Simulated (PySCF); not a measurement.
PySCF input file for CH5FO2Si, SMILES CO[SiH](O)F, PBE/def2-TZVP. The structure is a stationary point at PBE0-D3(BJ)/def2-SVP. The structure was generated by enumeration, and PubChem lists no compound with its InChIKey, so it may never have been made. One conformer was computed; it need not be the lowest.

```python
import numpy as np
from pyscf import gto, scf, dft, lo
from pyscf.data import radii
from pyscf.prop.polarizability import rks as pol

mol = gto.M(
    atom='''
    Si    0.57257848    0.13595657    0.18738554
    O     1.70014328   -0.03377657   -0.98581875
    F     0.31837729   -1.26047022    0.97186552
    O    -0.85339901    0.55040079   -0.51531434
    C    -2.12022415    0.51846830    0.08895636
    H     1.07903172    1.10567187    1.17552245
    H     1.41827654   -0.45121356   -1.80557838
    H    -2.24584969    1.34507556    0.81052602
    H    -2.88654914    0.63125783   -0.69211912
    H    -2.29901306   -0.43375518    0.61678826
    ''',
    basis='def2-TZVP',
    charge=0,
    spin=0,
    max_memory=1600,
    verbose=4,
)
mf = dft.RKS(mol, xc='pbe').density_fit(auxbasis='def2-universal-jkfit')
mf.grids.level = 3
mf.conv_tol = 1e-10
mf.max_cycle = 100
mf.kernel()
mf.analyze()

dm = mf.make_rdm1()
dma, dmb = (dm[0], dm[1]) if dm.ndim == 3 else (dm / 2, dm / 2)
S, Zs, sl = mol.intor('int1e_ovlp'), mol.atom_charges(), mol.aoslice_by_atom()[:, 2:]
def atom_sum(d, blocks=sl):
    return np.array([d[p0:p1].sum() for p0, p1 in blocks])
pop = {'Mulliken': (atom_sum(np.diag(dma @ S)), atom_sum(np.diag(dmb @ S)))}
for name, c in (('lowdin', lo.orth_ao(mol, 'lowdin', pre_orth_ao=None)), ('meta_lowdin', lo.orth_ao(mol, 'meta_lowdin'))):
    c = S @ c
    pop[name] = (atom_sum(np.diag(c.T @ dma @ c)), atom_sum(np.diag(c.T @ dmb @ c)))
orbo = mf.mo_coeff[:, mf.mo_occ > 0]
c = S @ lo.vec_lowdin(lo.iao.iao(mol, orbo), S)
ref = lo.iao.reference_mol(mol).aoslice_by_atom()[:, 2:]
pop['IAO'] = (atom_sum(np.diag(c.T @ dma @ c), ref), atom_sum(np.diag(c.T @ dmb @ c), ref))
for name, (a, b) in pop.items():
    print(name, 'charges', (Zs - a - b).round(4), 'spin', (a - b).round(4))
PS, RS = (dma + dmb) @ S, (dma - dmb) @ S
mayer = np.array([[(PS[a:b, c:d] * PS[c:d, a:b].T + RS[a:b, c:d] * RS[c:d, a:b].T).sum() for c, d in sl] for a, b in sl])
c = S @ lo.orth_ao(mol, 'lowdin', pre_orth_ao=None)
wa, wb = c.T @ dma @ c, c.T @ dmb @ c
wiberg = np.array([[2 * (wa[a:b, e:f]**2 + wb[a:b, e:f]**2).sum() for e, f in sl] for a, b in sl])
for i in range(mol.natm):
    for j in range(i):
        if max(mayer[i, j], wiberg[i, j]) > 0.1:
            print(f'bond order {mol.atom_symbol(j)}{j + 1}-{mol.atom_symbol(i)}{i + 1}: Mayer {mayer[i, j]:.3f}, Wiberg (Lowdin) {wiberg[i, j]:.3f}')
# multipoles about the centre of nuclear charge
Zn = np.array([gto.charge(mol.atom_pure_symbol(i)) for i in range(mol.natm)])
O = Zn @ mol.atom_coords() / Zn.sum()
R = mol.atom_coords() - O
with mol.with_common_orig(O):
    r, rr = mol.intor('int1e_r'), mol.intor('int1e_rr').reshape(3, 3, mol.nao, mol.nao)
dip = (Zs @ R - np.einsum('xij,ij->x', r, dma + dmb)) * 2.541746473
q2 = np.einsum('a,ax,ay->xy', Zs, R, R) - np.einsum('xyij,ij->xy', rr, dma + dmb)
quad = (1.5 * q2 - 0.5 * np.trace(q2) * np.eye(3)) * 1.3450342
print('dipole / D', dip.round(4), 'traceless quadrupole (Buckingham) / D A', quad.round(4))
# charges fitted to the electrostatic potential on shells of 1.4 to 2.0 van der Waals radii
rv = radii.VDW[Zn]
leb = dft.LebedevGrid.MakeAngularGrid(50)[:, :3]
pts = np.vstack([p for s in (1.4, 1.6, 1.8, 2.0) for i in range(mol.natm) for p in [mol.atom_coord(i) + s * rv[i] * leb]
                 for p in [p[(np.linalg.norm(p[:, None] - mol.atom_coords(), axis=2) >= s * rv - 1e-6).all(1)]]])
A = 1 / np.linalg.norm(pts[:, None] - mol.atom_coords(), axis=2)
V = A @ Zs - np.hstack([np.einsum('gij,ij->g', mol.intor('int1e_grids', grids=p), dma + dmb) for p in np.array_split(pts, 40)])
n = mol.natm
esp = np.linalg.solve(np.block([[A.T @ A, np.ones((n, 1))], [np.ones((1, n)), np.zeros((1, 1))]]), np.r_[A.T @ V, mol.charge])[:n]
print('ESP charges', esp.round(4))
p = pol.Polarizability(mf)
p.max_cycle_cphf = 60
try:
    alpha = p.polarizability()
except RuntimeError as err:
    print('polarisability failed:', err)
```

Output:

```
[...]
MO #109 energy= 2.20874072643281   occ= 0
MO #110 energy= 2.23168629384517   occ= 0
MO #111 energy= 2.23271527637451   occ= 0
MO #112 energy= 2.28938087544116   occ= 0
MO #113 energy= 2.33841692087824   occ= 0
MO #114 energy= 2.37448443278456   occ= 0
MO #115 energy= 2.42345564192022   occ= 0
MO #116 energy= 2.45251141630738   occ= 0
MO #117 energy= 2.46004780582075   occ= 0
MO #118 energy= 2.47854579025523   occ= 0
MO #119 energy= 2.51579030313109   occ= 0
MO #120 energy= 2.56284484973196   occ= 0
MO #121 energy= 2.62620758838019   occ= 0
MO #122 energy= 2.64868850820857   occ= 0
MO #123 energy= 2.66643860310009   occ= 0
MO #124 energy= 2.71376305090143   occ= 0
MO #125 energy= 2.7789011840997    occ= 0
MO #126 energy= 2.81802631038323   occ= 0
MO #127 energy= 2.86320106825881   occ= 0
MO #128 energy= 2.95160431490572   occ= 0
MO #129 energy= 3.02862360229512   occ= 0
MO #130 energy= 3.09748799072526   occ= 0
MO #131 energy= 3.19819383409698   occ= 0
MO #132 energy= 3.21070030885249   occ= 0
MO #133 energy= 3.23256457804757   occ= 0
MO #134 energy= 3.27526183224933   occ= 0
MO #135 energy= 3.32204590188667   occ= 0
MO #136 energy= 3.34768724821089   occ= 0
MO #137 energy= 3.3561948843814    occ= 0
MO #138 energy= 3.43268572890072   occ= 0
MO #139 energy= 3.47223327676331   occ= 0
MO #140 energy= 3.50962708838991   occ= 0
MO #141 energy= 3.58201696059594   occ= 0
MO #142 energy= 3.71418783394267   occ= 0
MO #143 energy= 3.94286335370595   occ= 0
MO #144 energy= 4.05034306134024   occ= 0
MO #145 energy= 4.10544740272679   occ= 0
MO #146 energy= 4.22693654300863   occ= 0
MO #147 energy= 4.39209482715008   occ= 0
MO #148 energy= 5.00804580720839   occ= 0
MO #149 energy= 5.01478814878111   occ= 0
MO #150 energy= 5.05378016253985   occ= 0
MO #151 energy= 5.06576106636682   occ= 0
MO #152 energy= 5.08061214951387   occ= 0
MO #153 energy= 5.09799367020627   occ= 0
MO #154 energy= 5.22187638917867   occ= 0
MO #155 energy= 5.2546351847485    occ= 0
MO #156 energy= 5.28557104665075   occ= 0
MO #157 energy= 5.33591183577136   occ= 0
MO #158 energy= 5.64547595954249   occ= 0
MO #159 energy= 5.70275758885802   occ= 0
MO #160 energy= 5.85932214799577   occ= 0
MO #161 energy= 6.04049826433312   occ= 0
MO #162 energy= 6.08836615800235   occ= 0
MO #163 energy= 6.22897241714335   occ= 0
MO #164 energy= 6.30647531965099   occ= 0
MO #165 energy= 6.35353525458209   occ= 0
MO #166 energy= 6.38747757705641   occ= 0
MO #167 energy= 6.41766992313215   occ= 0
MO #168 energy= 6.4562433794518    occ= 0
MO #169 energy= 6.50845709016991   occ= 0
MO #170 energy= 6.63581394746941   occ= 0
MO #171 energy= 6.69198051621832   occ= 0
MO #172 energy= 6.73425980429728   occ= 0
MO #173 energy= 6.74129580879274   occ= 0
MO #174 energy= 6.75778341546249   occ= 0
MO #175 energy= 6.77552853706523   occ= 0
MO #176 energy= 6.79374992725491   occ= 0
MO #177 energy= 6.8088007352522    occ= 0
MO #178 energy= 6.87984747442079   occ= 0
MO #179 energy= 6.97011020934981   occ= 0
MO #180 energy= 7.01225513104798   occ= 0
MO #181 energy= 7.11433915214036   occ= 0
MO #182 energy= 8.1770480035212    occ= 0
MO #183 energy= 8.1865193933536    occ= 0
MO #184 energy= 8.42051888716471   occ= 0
MO #185 energy= 8.44999348265594   occ= 0
MO #186 energy= 8.61345953663977   occ= 0
MO #187 energy= 11.4894540655599   occ= 0
MO #188 energy= 22.0408767089773   occ= 0
MO #189 energy= 43.0501683590559   occ= 0
MO #190 energy= 43.3690731016166   occ= 0
MO #191 energy= 56.4348872018082   occ= 0
 ** Mulliken pop on meta-lowdin orthogonal AOs  **
 ** Mulliken pop  **
pop of  0 Si 1s           1.99998
pop of  0 Si 2s           1.99957
pop of  0 Si 3s           0.84451
pop of  0 Si 4s           0.00879
pop of  0 Si 5s           0.00062
pop of  0 Si 2px          1.99980
pop of  0 Si 2py          1.99980
pop of  0 Si 2pz          1.99980
pop of  0 Si 3px          0.49308
pop of  0 Si 3py          0.57068
pop of  0 Si 3pz          0.57979
pop of  0 Si 4px          0.01266
pop of  0 Si 4py          0.01424
pop of  0 Si 4pz          0.01234
pop of  0 Si 5px          0.00254
pop of  0 Si 5py          0.00166
pop of  0 Si 5pz          0.00206
pop of  0 Si 6px          0.00029
pop of  0 Si 6py          0.00017
pop of  0 Si 6pz          0.00022
pop of  0 Si 3dxy         0.01757
pop of  0 Si 3dyz         0.01623
pop of  0 Si 3dz^2        0.01458
pop of  0 Si 3dxz         0.01136
pop of  0 Si 3dx2-y2      0.01142
pop of  0 Si 4dxy         0.00318
pop of  0 Si 4dyz         0.00457
pop of  0 Si 4dz^2        0.00215
pop of  0 Si 4dxz         0.00418
pop of  0 Si 4dx2-y2      0.00408
pop of  0 Si 4f-3         0.00054
pop of  0 Si 4f-2         0.00150
pop of  0 Si 4f-1         0.00086
pop of  0 Si 4f+0         0.00031
pop of  0 Si 4f+1         0.00076
pop of  0 Si 4f+2         0.00105
pop of  0 Si 4f+3         0.00069
pop of  1 O 1s            1.99993
pop of  1 O 2s            1.63084
pop of  1 O 3s            0.00264
pop of  1 O 4s            0.00124
pop of  1 O 5s            0.00012
pop of  1 O 2px           1.77933
pop of  1 O 2py           1.78991
pop of  1 O 2pz           1.48453
pop of  1 O 3px           0.00351
pop of  1 O 3py           0.00422
pop of  1 O 3pz           0.00446
pop of  1 O 4px           0.00111
pop of  1 O 4py           0.00027
pop of  1 O 4pz           0.00077
pop of  1 O 3dxy          0.00293
pop of  1 O 3dyz          0.00146
pop of  1 O 3dz^2         0.00111
pop of  1 O 3dxz          0.00437
pop of  1 O 3dx2-y2       0.00299
pop of  1 O 4dxy          0.00034
pop of  1 O 4dyz          0.00015
pop of  1 O 4dz^2         0.00015
pop of  1 O 4dxz          0.00051
pop of  1 O 4dx2-y2       0.00038
pop of  1 O 4f-3          0.00003
pop of  1 O 4f-2          0.00017
pop of  1 O 4f-1          0.00040
pop of  1 O 4f+0          0.00021
pop of  1 O 4f+1          0.00027
pop of  1 O 4f+2          0.00019
pop of  1 O 4f+3          0.00003
pop of  2 F 1s            1.99995
pop of  2 F 2s            1.85088
pop of  2 F 3s            0.00313
pop of  2 F 4s            0.00048
pop of  2 F 5s            0.00009
pop of  2 F 2px           1.91117
pop of  2 F 2py           1.82109
pop of  2 F 2pz           1.88915
pop of  2 F 3px           0.00157
pop of  2 F 3py           0.00113
pop of  2 F 3pz           0.00197
pop of  2 F 4px           0.00017
pop of  2 F 4py           0.00099
pop of  2 F 4pz           0.00045
pop of  2 F 3dxy          0.00153
pop of  2 F 3dyz          0.00283
pop of  2 F 3dz^2         0.00109
pop of  2 F 3dxz          0.00056
pop of  2 F 3dx2-y2       0.00217
pop of  2 F 4dxy          0.00026
pop of  2 F 4dyz          0.00053
pop of  2 F 4dz^2         0.00019
pop of  2 F 4dxz          0.00011
pop of  2 F 4dx2-y2       0.00041
pop of  2 F 4f-3          0.00005
pop of  2 F 4f-2          0.00004
pop of  2 F 4f-1          0.00005
pop of  2 F 4f+0          0.00003
pop of  2 F 4f+1          0.00000
pop of  2 F 4f+2          0.00008
pop of  2 F 4f+3          0.00004
pop of  3 O 1s            1.99993
pop of  3 O 2s            1.60793
pop of  3 O 3s            0.00364
pop of  3 O 4s            0.00099
pop of  3 O 5s            0.00012
pop of  3 O 2px           1.36954
pop of  3 O 2py           1.83455
pop of  3 O 2pz           1.74799
pop of  3 O 3px           0.00302
pop of  3 O 3py           0.00557
pop of  3 O 3pz           0.00434
pop of  3 O 4px           0.00104
pop of  3 O 4py           0.00050
pop of  3 O 4pz           0.00068
pop of  3 O 3dxy          0.00079
pop of  3 O 3dyz          0.00194
pop of  3 O 3dz^2         0.00185
pop of  3 O 3dxz          0.00358
pop of  3 O 3dx2-y2       0.00196
pop of  3 O 4dxy          0.00019
pop of  3 O 4dyz          0.00023
pop of  3 O 4dz^2         0.00019
pop of  3 O 4dxz          0.00042
pop of  3 O 4dx2-y2       0.00030
pop of  3 O 4f-3          0.00031
pop of  3 O 4f-2          0.00004
pop of  3 O 4f-1          0.00001
pop of  3 O 4f+0          0.00011
pop of  3 O 4f+1          0.00008
pop of  3 O 4f+2          0.00033
pop of  3 O 4f+3          0.00033
pop of  4 C 1s            1.99985
pop of  4 C 2s            1.01802
pop of  4 C 3s            0.00345
pop of  4 C 4s            0.00128
pop of  4 C 5s            0.00010
pop of  4 C 2px           0.84959
pop of  4 C 2py           1.14764
pop of  4 C 2pz           1.08642
pop of  4 C 3px           0.00497
pop of  4 C 3py           0.00329
pop of  4 C 3pz           0.00454
pop of  4 C 4px           0.00076
pop of  4 C 4py           0.00033
pop of  4 C 4pz           0.00028
pop of  4 C 3dxy          0.00239
pop of  4 C 3dyz          0.00154
pop of  4 C 3dz^2         0.00117
pop of  4 C 3dxz          0.00231
pop of  4 C 3dx2-y2       0.00212
pop of  4 C 4dxy          0.00006
pop of  4 C 4dyz          0.00017
pop of  4 C 4dz^2         0.00008
pop of  4 C 4dxz          0.00026
pop of  4 C 4dx2-y2       0.00009
pop of  4 C 4f-3          0.00003
pop of  4 C 4f-2          0.00005
pop of  4 C 4f-1          0.00009
pop of  4 C 4f+0          0.00009
pop of  4 C 4f+1          0.00017
pop of  4 C 4f+2          0.00154
pop of  4 C 4f+3          0.00021
pop of  5 H 1s            1.11597
pop of  5 H 2s            0.00461
pop of  5 H 3s            0.00150
pop of  5 H 2px           0.00083
pop of  5 H 2py           0.00249
pop of  5 H 2pz           0.00261
pop of  6 H 1s            0.62668
pop of  6 H 2s            0.00699
pop of  6 H 3s            0.00634
pop of  6 H 2px           0.00138
pop of  6 H 2py           0.00138
pop of  6 H 2pz           0.00080
pop of  7 H 1s            0.88392
pop of  7 H 2s            0.00436
pop of  7 H 3s            0.00269
pop of  7 H 2px           0.00017
pop of  7 H 2py           0.00051
pop of  7 H 2pz           0.00033
pop of  8 H 1s            0.86581
pop of  8 H 2s            0.00475
pop of  8 H 3s            0.00273
pop of  8 H 2px           0.00034
pop of  8 H 2py           0.00009
pop of  8 H 2pz           0.00044
pop of  9 H 1s            0.87991
pop of  9 H 2s            0.00471
pop of  9 H 3s            0.00279
pop of  9 H 2px           0.00020
pop of  9 H 2py           0.00063
pop of  9 H 2pz           0.00023
 [note: PySCF takes these on meta-Lowdin orbitals]
 ** Mulliken atomic charges  **
charge of    0Si =      1.36237
charge of    1O =     -0.71856
charge of    2F =     -0.49222
charge of    3O =     -0.59249
charge of    4C =     -0.13292
charge of    5H =     -0.12800
charge of    6H =      0.35644
charge of    7H =      0.10803
charge of    8H =      0.12583
charge of    9H =      0.11153
Dipole moment(X, Y, Z, Debye): -1.45291,  0.34975, -0.70805
Mulliken charges [ 0.6281 -0.473  -0.2886 -0.2881 -0.2179 -0.0523  0.3197  0.1177  0.1275
  0.127 ] spin [0. 0. 0. 0. 0. 0. 0. 0. 0. 0.]
lowdin charges [-0.1228 -0.0754  0.0135  0.0946 -0.3771 -0.0419  0.1816  0.1067  0.1121
  0.1086] spin [0. 0. 0. 0. 0. 0. 0. 0. 0. 0.]
meta_lowdin charges [ 1.3624 -0.7186 -0.4922 -0.5925 -0.1329 -0.128   0.3564  0.108   0.1258
  0.1115] spin [0. 0. 0. 0. 0. 0. 0. 0. 0. 0.]
IAO charges [ 1.502  -0.7692 -0.526  -0.6278 -0.2152 -0.168   0.3743  0.1354  0.1557
  0.1388] spin [0. 0. 0. 0. 0. 0. 0. 0. 0. 0.]
bond order Si1-O2: Mayer 1.290, Wiberg (Lowdin) 1.746
bond order Si1-F3: Mayer 1.131, Wiberg (Lowdin) 1.711
bond order Si1-O4: Mayer 1.218, Wiberg (Lowdin) 1.587
bond order Si1-C5: Mayer 0.047, Wiberg (Lowdin) 0.200
bond order O4-C5: Mayer 0.967, Wiberg (Lowdin) 1.534
bond order Si1-H6: Mayer 0.935, Wiberg (Lowdin) 0.909
bond order Si1-H7: Mayer 0.035, Wiberg (Lowdin) 0.115
bond order O2-H7: Mayer 0.873, Wiberg (Lowdin) 1.009
bond order C5-H8: Mayer 0.967, Wiberg (Lowdin) 0.938
bond order C5-H9: Mayer 0.964, Wiberg (Lowdin) 0.938
bond order C5-H10: Mayer 0.962, Wiberg (Lowdin) 0.934
dipole / D [-1.4529  0.3497 -0.708 ] traceless quadrupole (Buckingham) / D A [[ 0.3448 -1.4122 -2.0468]
 [-1.4122 -3.0456  5.3542]
 [-2.0468  5.3542  2.7008]]
ESP charges [ 0.7515 -0.6304 -0.2777 -0.3245 -0.2341 -0.0708  0.4272  0.1096  0.1323
  0.117 ]
Isotropic polarizability 44.049100641
Polarizability anisotropy 9.88219411546
```

Self-consistency was reached. Polarizabilities are in bohr³. The anisotropy that PySCF prints uses only the diagonal elements of the tensor in this frame; the off-diagonal elements (xy −1.23, xz −1.06, yz 1.48) are left out, so the rotationally invariant anisotropy is somewhat larger.
